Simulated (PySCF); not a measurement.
A series of related molecules.

All values: CAM-B3LYP/def2-SVPD (PySCF) at GFN2-xTB geometries, gas phase, one conformer each. Core orbitals are frozen in the response; Δα² is half the sum of the squared differences of the principal polarisabilities.

Question: Rank by dipole moment, highest first.
A. `[O:1]=[C:2]=[C:3]([Cl:4])[CH2:5][SiH2:6][SiH3:7]` with C2–C3–C5–Si6 110°, C3–C5–Si6–Si7 177°
B. `[SiH3:1][CH2:2][CH2:3][C:4]([Cl:5])=[C:6]=[S:7]` with Si1–C2–C3–C4 179°, C2–C3–C4–Cl5 -69°
C. `[O:1]=[C:2]=[C:3]([Cl:4])[CH2:5][CH2:6][O:7][SiH3:8]` with C2–C3–C5–C6 29°, C3–C5–C6–O7 -49°, C5–C6–O7–Si8 180°
D. `[O:1]=[C:2]=[C:3]([Cl:4])/[CH:5]=[CH:6]/[SiH3:7]` with C2–C3–C5–C6 180°
E. `[O:1]=[C:2]=[C:3]([CH2:4][Cl:5])[CH2:6][CH2:7][SiH3:8]` with C2–C3–C4–Cl5 98°, C2–C3–C6–C7 103°, C3–C6–C7–Si8 177°

Answer: C (3.21 D), E (2.13 D), A (1.92 D), B (1.30 D), D (0.73 D).

Question: Rank by polarisability anisotropy Δα, lowest first.
A. `[O:1]=[C:2]=[C:3]([Cl:4])[CH2:5][CH2:6][O:7][SiH3:8]` with C2–C3–C5–C6 29°, C3–C5–C6–O7 -49°, C5–C6–O7–Si8 180°
B. `[O:1]=[C:2]=[C:3]([CH2:4][Cl:5])[CH2:6][CH2:7][SiH3:8]` with C2–C3–C4–Cl5 98°, C2–C3–C6–C7 103°, C3–C6–C7–Si8 177°
C. `[O:1]=[C:2]=[C:3]([Cl:4])/[CH:5]=[CH:6]/[SiH3:7]` with C2–C3–C5–C6 180°
D. `[O:1]=[C:2]=[C:3]([Cl:4])[CH2:5][SiH2:6][SiH3:7]` with C2–C3–C5–Si6 110°, C3–C5–Si6–Si7 177°
E. `[O:1]=[C:2]=[C:3]([Cl:4])[CH2:5][C:6](=[O:7])[SiH3:8]` with C2–C3–C5–C6 52°, C3–C5–C6–O7 -116°
F. `[SiH3:1][CH2:2][CH2:3][C:4]([Cl:5])=[C:6]=[S:7]` with Si1–C2–C3–C4 179°, C2–C3–C4–Cl5 -69°

Answer: E (2.32 Å³), B (4.78 Å³), A (5.26 Å³), D (7.06 Å³), F (10.09 Å³), C (10.43 Å³).

Question: Rank by HOMO energy, highest first.
A. `C(=O)=C(CCO[SiH3])Cl`
B. `O=C=C(Cl)CC(=O)[SiH3]`
C. `[SiH3]CCC(Cl)=C=S`
D. `O=C=C(CCl)CC[SiH3]`

Answer: C (-7.67 eV), A (-7.84 eV), D (-8.22 eV), B (-8.35 eV).

All values together:

| SMILES | formula | μ (D) | HOMO (eV) | LUMO (eV) | α (Å³) | Δα (Å³) | electrons | α per electron (Å³) |
| --- | --- | --- | --- | --- | --- | --- | --- | --- |
| [SiH3]CCC(Cl)=C=S | C4H7ClSSi | 1.30 | -7.67 | -1.73 | 17.16 | 10.09 | 78 | 0.220 |
| O=C=C(Cl)/C=C/[SiH3] | C4H5ClOSi | 0.73 | -7.94 | -1.17 | 14.52 | 10.43 | 68 | 0.213 |
| O=C=C(Cl)CCO[SiH3] | C4H7ClO2Si | 3.21 | -7.84 | -0.47 | 13.73 | 5.26 | 78 | 0.176 |
| O=C=C(Cl)C[SiH2][SiH3] | C3H7ClOSi2 | 1.92 | -7.93 | -0.88 | 16.36 | 7.06 | 78 | 0.210 |
| O=C=C(CCl)CC[SiH3] | C5H9ClOSi | 2.13 | -8.22 | -0.12 | 15.60 | 4.78 | 78 | 0.200 |
| O=C=C(Cl)CC(=O)[SiH3] | C4H5ClO2Si | 2.28 | -8.35 | -1.28 | 13.66 | 2.32 | 76 | 0.180 |

Conformers: `[SiH3:1][CH2:2][CH2:3][C:4]([Cl:5])=[C:6]=[S:7]` with Si1–C2–C3–C4 179°, C2–C3–C4–Cl5 -69°; `[O:1]=[C:2]=[C:3]([Cl:4])/[CH:5]=[CH:6]/[SiH3:7]` with C2–C3–C5–C6 180°; `[O:1]=[C:2]=[C:3]([Cl:4])[CH2:5][CH2:6][O:7][SiH3:8]` with C2–C3–C5–C6 29°, C3–C5–C6–O7 -49°, C5–C6–O7–Si8 180°; `[O:1]=[C:2]=[C:3]([Cl:4])[CH2:5][SiH2:6][SiH3:7]` with C2–C3–C5–Si6 110°, C3–C5–Si6–Si7 177°; `[O:1]=[C:2]=[C:3]([CH2:4][Cl:5])[CH2:6][CH2:7][SiH3:8]` with C2–C3–C4–Cl5 98°, C2–C3–C6–C7 103°, C3–C6–C7–Si8 177°; `[O:1]=[C:2]=[C:3]([Cl:4])[CH2:5][C:6](=[O:7])[SiH3:8]` with C2–C3–C5–C6 52°, C3–C5–C6–O7 -116°.

Q: How closely does the mean polarisability follow the number of electrons in this set?

A: The correlation coefficient is 0.33; α per electron runs from 0.176 to 0.220 Å³.

Run times: 6 timed runs behind this (TDDFT CAM-B3LYP/def2-SVPD; inputs of 12 to 17 atoms) needed 25 to 87 s of wall time each (median 45 s), on one thread of AMD EPYC 7R43 or Arm Neoverse V1. The hosts were shared, so the times are rough.
